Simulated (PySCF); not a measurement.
Ionisation energy along the 16-electron series

Calculated with PySCF 2.14 and a two-component X2C-1e Hamiltonian (Gaussian nucleus, no Breit or QED terms), each ion in its own even-tempered basis scaled to its charge; GMP2 freezes 1s2 and drops the highest virtual spinors. Values in eV. NIST values: (m) measured, (s) semi-empirical, (t) theoretical.

```tsv
ion	configuration	GHF (spin-free)	GMP2 (spin-free)	GHF (screened spin-orbit)	GMP2 (screened spin-orbit)	NIST
At⁶⁹⁺	[Ne] 3s2 3p4	8511.9	8513.4	8337.0	8337.6	8330 ± 50 (t)
Fr⁷¹⁺	[Ne] 3s2 3p4	9005.8	9007.2	8809.5	8810.1	8800 ± 60 (t)
```

Question: Fill in the row of Rn⁷⁰⁺.

Answer: configuration: [Ne] 3s2 3p4; GHF (spin-free): 8756.9; GMP2 (spin-free): 8758.4; GHF (screened spin-orbit): 8571.5; GMP2 (screened spin-orbit): 8572.2; NIST: 8570 ± 60 (t).
